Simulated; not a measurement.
CH₃AlFNS, SMILES `F[C]1(S)[NH][AlH]1`. The species carries charge 0 and has multiplicity 1.

```xyz
8

F    -0.7272    0.7984    1.4019
C     0.0089    0.2134    0.3762
S     1.6816    0.8894    0.4237
N    -0.6041    0.3463   -0.9143
Al   -0.5988   -1.3596   -0.5542
H     1.9104    0.6421    1.7233
H    -0.6702    1.2482   -1.3661
H    -1.0006   -2.7783   -1.0904
```

(1) What are the harmonic wavenumbers in cm⁻¹ at PBE0-D4/def2-TZVP (finite differences of forces, unscaled)? (An estimate is asked.)

(2) Is this a minimum?

(3) Give the ideal-gas thermochemistry at 298.15 K and 1 bar (rigid rotor, harmonic oscillator; point group C1, symmetry number 1).

(4) And at 400, 500, 600, 800 and 1000 K?

(5) Rotational constants (cm⁻¹)?

## Answers

(1) Computed: 142, 219, 297, 343, 392, 429, 488, 533, 593, 763, 824, 897, 971, 1129, 1206, 1988, 2711, 3566.

(2) Yes, all 18 modes are real.

(3) Zero-point energy 104.6 kJ/mol; H(298) − E = 123.7 kJ/mol; entropy 329.1 J/(mol·K), of which translation 167.1, rotation 112.9, vibration 49.1; G(298) − E = 25.5 kJ/mol.

(4) 
| T (K) | H − E (kJ/mol) | S (J/mol/K) | G − E (kJ/mol) |
| --- | --- | --- | --- |
| 400 | 134.8 | 361.2 | -9.7 |
| 500 | 147.1 | 388.6 | -47.2 |
| 600 | 160.5 | 412.9 | -87.3 |
| 800 | 189.2 | 454.2 | -174.1 |
| 1000 | 219.8 | 488.3 | -268.5 |

(5) 0.1749, 0.07875, 0.06528.

Wall times of runs on this molecule (8 atoms): PBE0-D4/def2-TZVP relaxation, 45 s; PBE0-D4/def2-TZVP vibrational analysis, 3.2 min. They ran on 2 threads of Arm Neoverse V1. The hosts were shared with other jobs. The program was a development build.
